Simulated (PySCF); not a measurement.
Isomers of C6H9NO2Si.

All values: PBE0/pcSseg-1 (PySCF) at GFN2-xTB geometries, gas phase, one conformer each.

Question: Rank by HOMO energy, lowest first.
A. `[N:1]#[C:2][CH2:3][CH2:4][C@@H:5]1[O:6][CH2:7][C:8](=[O:9])[SiH2:10]1` with C2–C3–C4–C5 -66°, C3–C4–C5–O6 -64°, C4–C5–O6–C7 -172°, C5–O6–C7–C8 45°, O6–C7–C8–O9 165°, C7–C8–Si10–C5 -7°
B. `[CH2:1]=[CH:2][C@H:3]([O:4][SiH2:5][C:6]#[N:7])[C:8]([CH3:9])=[O:10]` with C1–C2–C3–O4 -134°, C2–C3–O4–Si5 -104°, C3–O4–Si5–C6 -72°, C2–C3–C8–C9 -75°
C. `[O:1]=[CH:2][c:3]1[cH:4][o:5][c:6]([CH2:7][CH2:8][SiH3:9])[n:10]1` with O1–C2–C3–C4 0°, O5–C6–C7–C8 71°, C6–C7–C8–Si9 56°
D. `[CH3:1]/[N:2]=[CH:3]\[C@@H:4]1[CH2:5][C:6](=[O:7])[SiH2:8][C:9]1=[O:10]` with N2–C3–C4–C5 -152°, C3–C4–C5–C6 -150°, C4–C5–C6–O7 -145°, C5–C6–Si8–C9 -25°, C6–Si8–C9–O10 -167°
E. `[CH2:1]=[C:2]([C:3]#[N:4])[CH2:5][SiH2:6][C:7](=[O:8])[O:9][CH3:10]` with C1–C2–C5–Si6 106°, C2–C5–Si6–C7 -174°, C5–Si6–C7–O8 14°, Si6–C7–O9–C10 -179°
F. `[CH3:1][C:2](=[O:3])[O:4][SiH2:5][n:6]1[cH:7][cH:8][cH:9][cH:10]1` with C1–C2–O4–Si5 180°, C2–O4–Si5–N6 179°, O4–Si5–N6–C7 1°

Answer: B (-7.96 eV), E (-7.81 eV), C (-7.55 eV), A (-6.79 eV), D (-6.67 eV), F (-6.30 eV).

Question: Rank by LUMO energy, highest first.
A. `[CH3:1][C:2](=[O:3])[O:4][SiH2:5][n:6]1[cH:7][cH:8][cH:9][cH:10]1` with C1–C2–O4–Si5 180°, C2–O4–Si5–N6 179°, O4–Si5–N6–C7 1°
B. `[CH3:1]/[N:2]=[CH:3]/[C@@H:4]([SiH3:5])[C:6](=[C:7]=[O:8])[CH:9]=[O:10]` with N2–C3–C4–Si5 99°, C3–C4–C6–C7 75°, C4–C6–C9–O10 -5°
C. `[CH3:1][C:2](=[O:3])[O:4][Si@H:5]1[CH2:6][C@@H:7]([C:8]#[N:9])[CH2:10]1` with C1–C2–O4–Si5 -179°, C2–O4–Si5–C6 -172°, O4–Si5–C6–C7 128°, Si5–C6–C7–C8 -135°, C6–C7–C10–Si5 15°, O4–Si5–C10–C7 -118°
D. `[CH2:1]=[C:2]([C:3]#[N:4])[CH2:5][SiH2:6][C:7](=[O:8])[O:9][CH3:10]` with C1–C2–C5–Si6 106°, C2–C5–Si6–C7 -174°, C5–Si6–C7–O8 14°, Si6–C7–O9–C10 -179°
E. `[CH3:1]/[N:2]=[CH:3]\[C@@H:4]1[CH2:5][C:6](=[O:7])[SiH2:8][C:9]1=[O:10]` with N2–C3–C4–C5 -152°, C3–C4–C5–C6 -150°, C4–C5–C6–O7 -145°, C5–C6–Si8–C9 -25°, C6–Si8–C9–O10 -167°
F. `[O:1]=[CH:2][c:3]1[cH:4][o:5][c:6]([CH2:7][CH2:8][SiH3:9])[n:10]1` with O1–C2–C3–C4 0°, O5–C6–C7–C8 71°, C6–C7–C8–Si9 56°

Answer: A (-0.19 eV), C (-0.41 eV), D (-1.48 eV), F (-1.73 eV), B (-2.06 eV), E (-2.26 eV).

Question: Rank by the highest IAO charge on any atom, lowest value first.
A. `[CH3:1]/[N:2]=[CH:3]\[C@@H:4]1[CH2:5][C:6](=[O:7])[SiH2:8][C:9]1=[O:10]` with N2–C3–C4–C5 -152°, C3–C4–C5–C6 -150°, C4–C5–C6–O7 -145°, C5–C6–Si8–C9 -25°, C6–Si8–C9–O10 -167°
B. `[CH2:1]=[C:2]([C:3]#[N:4])[CH2:5][SiH2:6][C:7](=[O:8])[O:9][CH3:10]` with C1–C2–C5–Si6 106°, C2–C5–Si6–C7 -174°, C5–Si6–C7–O8 14°, Si6–C7–O9–C10 -179°
C. `[CH2:1]=[CH:2][C@H:3]([O:4][SiH2:5][C:6]#[N:7])[C:8]([CH3:9])=[O:10]` with C1–C2–C3–O4 -134°, C2–C3–O4–Si5 -104°, C3–O4–Si5–C6 -72°, C2–C3–C8–C9 -75°
D. `[N:1]#[C:2][CH2:3][CH2:4][C@@H:5]1[O:6][CH2:7][C:8](=[O:9])[SiH2:10]1` with C2–C3–C4–C5 -66°, C3–C4–C5–O6 -64°, C4–C5–O6–C7 -172°, C5–O6–C7–C8 45°, O6–C7–C8–O9 165°, C7–C8–Si10–C5 -7°
E. `[CH3:1][C:2](=[O:3])[O:4][Si@H:5]1[CH2:6][C@@H:7]([C:8]#[N:9])[CH2:10]1` with C1–C2–O4–Si5 -179°, C2–O4–Si5–C6 -172°, O4–Si5–C6–C7 128°, Si5–C6–C7–C8 -135°, C6–C7–C10–Si5 15°, O4–Si5–C10–C7 -118°

Answer: A (+0.605 e), D (+0.642 e), B (+0.725 e), C (+0.992 e), E (+1.119 e).

All values together:

```json
{"SMILES": "C=C[C@H](O[SiH2]C#N)C(C)=O", "μ (D)": "6.35", "HOMO (eV)": "-7.96", "LUMO (eV)": "-1.68", "lowest IAO charge (e)": "-0.617 (O)", "highest IAO charge (e)": "+0.992 (Si)", "lowest Hirshfeld charge (e)": "-0.213 (N)", "highest Hirshfeld charge (e)": "+0.402 (Si)"}
{"SMILES": "C/N=C/[C@@H]([SiH3])C(=C=O)C=O", "μ (D)": "2.79", "HOMO (eV)": "-7.28", "LUMO (eV)": "-2.06", "lowest IAO charge (e)": "-0.404 (O)", "highest IAO charge (e)": "+0.636 (Si)", "lowest Hirshfeld charge (e)": "-0.172 (O)", "highest Hirshfeld charge (e)": "+0.280 (Si)"}
{"SMILES": "C/N=C\\[C@@H]1CC(=O)[SiH2]C1=O", "μ (D)": "0.42", "HOMO (eV)": "-6.67", "LUMO (eV)": "-2.26", "lowest IAO charge (e)": "-0.372 (O)", "highest IAO charge (e)": "+0.605 (Si)", "lowest Hirshfeld charge (e)": "-0.221 (O)", "highest Hirshfeld charge (e)": "+0.331 (Si)"}
{"SMILES": "N#CCC[C@@H]1OCC(=O)[SiH2]1", "μ (D)": "3.25", "HOMO (eV)": "-6.79", "LUMO (eV)": "-1.62", "lowest IAO charge (e)": "-0.401 (O)", "highest IAO charge (e)": "+0.642 (Si)", "lowest Hirshfeld charge (e)": "-0.234 (N)", "highest Hirshfeld charge (e)": "+0.328 (Si)"}
{"SMILES": "CC(=O)O[Si@H]1C[C@@H](C#N)C1", "μ (D)": "3.83", "HOMO (eV)": "-8.55", "LUMO (eV)": "-0.41", "lowest IAO charge (e)": "-0.584 (O)", "highest IAO charge (e)": "+1.119 (Si)", "lowest Hirshfeld charge (e)": "-0.249 (O)", "highest Hirshfeld charge (e)": "+0.435 (Si)"}
{"SMILES": "C=C(C#N)C[SiH2]C(=O)OC", "μ (D)": "3.51", "HOMO (eV)": "-7.81", "LUMO (eV)": "-1.48", "lowest IAO charge (e)": "-0.535 (C)", "highest IAO charge (e)": "+0.725 (Si)", "lowest Hirshfeld charge (e)": "-0.253 (O)", "highest Hirshfeld charge (e)": "+0.343 (Si)"}
{"SMILES": "O=Cc1coc(CC[SiH3])n1", "μ (D)": "3.82", "HOMO (eV)": "-7.55", "LUMO (eV)": "-1.73", "lowest IAO charge (e)": "-0.532 (C)", "highest IAO charge (e)": "+0.596 (Si)", "lowest Hirshfeld charge (e)": "-0.234 (O)", "highest Hirshfeld charge (e)": "+0.306 (Si)"}
{"SMILES": "CC(=O)O[SiH2]n1cccc1", "μ (D)": "1.40", "HOMO (eV)": "-6.30", "LUMO (eV)": "-0.19", "lowest IAO charge (e)": "-0.593 (O)", "highest IAO charge (e)": "+1.128 (Si)", "lowest Hirshfeld charge (e)": "-0.248 (O)", "highest Hirshfeld charge (e)": "+0.455 (Si)"}
```

Conformers: `[CH2:1]=[CH:2][C@H:3]([O:4][SiH2:5][C:6]#[N:7])[C:8]([CH3:9])=[O:10]` with C1–C2–C3–O4 -134°, C2–C3–O4–Si5 -104°, C3–O4–Si5–C6 -72°, C2–C3–C8–C9 -75°; `[CH3:1]/[N:2]=[CH:3]/[C@@H:4]([SiH3:5])[C:6](=[C:7]=[O:8])[CH:9]=[O:10]` with N2–C3–C4–Si5 99°, C3–C4–C6–C7 75°, C4–C6–C9–O10 -5°; `[CH3:1]/[N:2]=[CH:3]\[C@@H:4]1[CH2:5][C:6](=[O:7])[SiH2:8][C:9]1=[O:10]` with N2–C3–C4–C5 -152°, C3–C4–C5–C6 -150°, C4–C5–C6–O7 -145°, C5–C6–Si8–C9 -25°, C6–Si8–C9–O10 -167°; `[N:1]#[C:2][CH2:3][CH2:4][C@@H:5]1[O:6][CH2:7][C:8](=[O:9])[SiH2:10]1` with C2–C3–C4–C5 -66°, C3–C4–C5–O6 -64°, C4–C5–O6–C7 -172°, C5–O6–C7–C8 45°, O6–C7–C8–O9 165°, C7–C8–Si10–C5 -7°; `[CH3:1][C:2](=[O:3])[O:4][Si@H:5]1[CH2:6][C@@H:7]([C:8]#[N:9])[CH2:10]1` with C1–C2–O4–Si5 -179°, C2–O4–Si5–C6 -172°, O4–Si5–C6–C7 128°, Si5–C6–C7–C8 -135°, C6–C7–C10–Si5 15°, O4–Si5–C10–C7 -118°; `[CH2:1]=[C:2]([C:3]#[N:4])[CH2:5][SiH2:6][C:7](=[O:8])[O:9][CH3:10]` with C1–C2–C5–Si6 106°, C2–C5–Si6–C7 -174°, C5–Si6–C7–O8 14°, Si6–C7–O9–C10 -179°; `[O:1]=[CH:2][c:3]1[cH:4][o:5][c:6]([CH2:7][CH2:8][SiH3:9])[n:10]1` with O1–C2–C3–C4 0°, O5–C6–C7–C8 71°, C6–C7–C8–Si9 56°; `[CH3:1][C:2](=[O:3])[O:4][SiH2:5][n:6]1[cH:7][cH:8][cH:9][cH:10]1` with C1–C2–O4–Si5 180°, C2–O4–Si5–N6 179°, O4–Si5–N6–C7 1°.

Cost: 8 timed runs behind this (PBE0/pcSseg-1 NMR shielding; inputs of 19 atoms) took 37 s to 3.6 min of wall time each (median 88 s), on one thread of various Arm Neoverse and Intel Xeon processors. The hosts were shared, so the times are rough.
